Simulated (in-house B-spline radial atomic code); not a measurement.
Configurations of the thorium ion Th⁵⁺, with energies counted from [Xe] 4f14 5d10 6s2 (6p1/2)2 (6p3/2)3. All numbers are computed (Dirac-Hartree-Fock, average of each configuration as written; Fermi nucleus of rms radius 5.7848 fm) with a B-spline radial code for spherical atoms, not measured. Energies include first-order Breit, QED and recoil terms.

Occupations are held fixed; configurations that lie above the ionisation limit could autoionise.

```json
{"configuration": "[Xe] 4f14 5d10 6s2 (6p1/2)1 (6p3/2)3 (9g9/2)1", "E - E(ref) (eV)": "72.464", "highest orbital": "9g9/2", "its <r> (bohr)": "17.92"}
{"configuration": "[Xe] 4f14 (5d3/2)3 (5d5/2)6 6s2 (6p1/2)2 (6p3/2)3 (9f7/2)1", "E - E(ref) (eV)": "142.78", "highest orbital": "9f7/2", "its <r> (bohr)": "12.53"}
{"configuration": "[Xe] (4f5/2)6 (4f7/2)7 5d10 6s2 (6p1/2)1 (6p3/2)4 (9d3/2)1", "E - E(ref) (eV)": "391.95", "highest orbital": "9d3/2", "its <r> (bohr)": "9.739"}
{"configuration": "[Kr] (4d3/2)4 (4d5/2)5 4f14 5s2 5p6 5d10 6s2 (6p1/2)1 (6p3/2)4 (8p3/2)1", "E - E(ref) (eV)": "728.51", "highest orbital": "8p3/2", "its <r> (bohr)": "5.724"}
```

Q: Order these further configurations by energy, lowest first.
A. [Xe] 4f14 5d10 6s2 (6p1/2)2 (6p3/2)2 (10g9/2)1
B. [Xe] 4f14 5d10 6s2 (6p1/2)2 (6p3/2)2 (8d5/2)1
C. [Xe] 4f14 5d10 6s2 (6p1/2)1 (6p3/2)4
D. [Xe] 4f14 5d10 6s2 (6p1/2)1 (6p3/2)3 (7g7/2)1
E. [Kr] (4d3/2)4 (4d5/2)5 4f14 5s2 5p6 5d10 6s2 (6p1/2)2 (6p3/2)3 (10f7/2)1

A: C (8.8262 eV), B (52.969 eV), A (64.608 eV), D (68.394 eV), E (732.73 eV).

Cost: 10 timed runs behind this needed 2.1 to 5.2 s of wall time each (median 2.7 s), on one thread (processor not recorded).
